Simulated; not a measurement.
Results of a calculation; reference values are marked as such.
Bh13+, configuration [Rn] 5f8. Code: a radial shooting solver on a logarithmic mesh with Libxc functionals. Model: scalar-relativistic Kohn-Sham, exchange-only LDA, spin-polarised, spherical densities, point nucleus; open shells are filled with parallel spins first (spin-orbit coupling, left out, can overturn this in heavy ions).

Normalised radial functions P(r) = r R(r), r in bohr:

r,6s up
0.0007179,0.1183
0.001097,0.1454
0.001676,0.1726
0.002562,0.1935
0.003914,0.1962
0.005981,0.1618
0.00914,0.0690
0.01397,-0.0859
0.02134,-0.2462
0.03261,-0.2584
0.05023,0.0317
0.07676,0.3800
0.1173,0.1211
0.1792,-0.5157
0.2739,-0.0007
0.4185,0.7512
0.6395,-0.4513
0.9771,-1.2621
1.493,-0.4958
2.282,-0.0405
3.486,-0.0004

6s up: eigenvalue -320.58 eV, 5 radial nodes at r = 0.0112, 0.0486, 0.126, 0.274, 0.570 bohr, <r> = 0.962 bohr, 90 % of the charge inside 1.34 bohr.

The run behind this took 0.38 s on one thread (processor not recorded).
